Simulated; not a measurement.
All-electron atom: the sulfur ion S+ in [Ne] 3s2 3p3. All-electron calculation, scalar-relativistic Kohn-Sham, BLYP, spin-polarised, spherical densities, point nucleus; open shells are filled with parallel spins first. Program: a radial shooting solver on a logarithmic mesh with Libxc functionals.

Local quantities along the radius. ELF = 1/(1 + alpha^2) is the electron localisation function; alpha = (tau - tau_W)/tau_unif compares the Pauli kinetic energy density with that of the uniform gas (summed over spins). tau is taken from the large components.

r (bohr)    ELF    alpha
0.003977  1.000  0.01047
0.005097  1.000  0.01087
0.006479  1.000  0.01145
0.008303  1.000  0.01233
0.01056   1.000  0.01354
0.01353   1.000  0.01538
0.0172    1.000  0.01804
0.02204   1.000  0.02232
0.02801   0.999  0.02906
0.0359    0.998  0.04123
0.04563   0.996  0.06348
0.05848   0.988   0.1115
0.07434   0.954   0.2189
0.09526   0.803   0.4951
0.1211    0.454    1.096
0.1552    0.234    1.810
0.1973    0.296    1.541
0.2528    0.590   0.8330
0.3214    0.802   0.4972
0.4118    0.863   0.3978
0.5236    0.818   0.4709
0.6656    0.493    1.014
0.8529    0.114    2.792
1.084     0.261    1.685
1.389     0.804   0.4930
1.766     0.895   0.3425
2.263     0.846   0.4264
2.877     0.659   0.7186
3.687     0.270    1.645
4.687     0.038    5.049
6.007     0.002    24.28

On this mesh the ELF has minima near r = 0.17, 0.85 bohr, which separate the shells, and maxima near 0.41 (0.86), 1.8 (0.90).

The calculation behind this needed 0.15 s on one thread (processor not recorded).
